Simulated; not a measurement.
Harmonic frequencies (cm⁻¹) at PBE0-D4/def2-TZVP from the program: 82, 121, 177, 294, 300, 518, 540, 563, 619, 666, 853, 876, 888, 897, 942, 943, 1160, 1320, 1369, 1450, 1468, 1642, 2183, 2196, 2197, 3028, 3098, 3103, 3587, 3691.

Each molecule was computed in one conformer, which needn't be the lowest.

Task: Which molecule is it?
A. `CB(N)[SiH3]`
B. `CB[SiH2]N`
C. `B[SiH2]CN`
D. `BCN[SiH3]`

Result: A.

Wall-clock times of runs on species here: PBE0-D4/def2-TZVP vibrational analysis (4 runs), 1.8 to 3.9 min each. They ran on 2 threads of various Arm Neoverse and Intel Xeon processors. Shared hosts; development build.
